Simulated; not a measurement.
Q: Coulomb parameter of the 6d shell of the dubnium ion Db2+ in the model configuration [Rn] 5f14 6d1 7s1 7p1, as a second difference U = [E(n + 0.5) + E(n - 0.5) - 2 E(n)] / (0.5)^2 with all orbitals relaxed. "Bare": the charge of the atom changes with n. "Screened": the 7p shell takes up the change at fixed total charge, which measures U(6d,6d) + U(7p,7p) - 2 U(6d,7p). All-electron calculation, scalar-relativistic Kohn-Sham, PBE, spin-unpolarised, spherical densities, finite nucleus; Fermi nuclear charge, rms radius 5.96 fm (estimated from 0.836 A^(1/3) + 0.57 fm). Program: a radial shooting solver on a logarithmic mesh with Libxc functionals. Estimate both.

A: U(bare) = 9.711 eV, U(screened by 7p) = 1.228 eV, against the Slater integral F0(6d,6d) = 11.782 eV with frozen orbitals.

Run times: 5 timed runs behind this needed 0.27 to 0.29 s of wall time each (median 0.28 s), on one thread of Arm Neoverse N1. The hosts were shared with other jobs, which can slow a run.
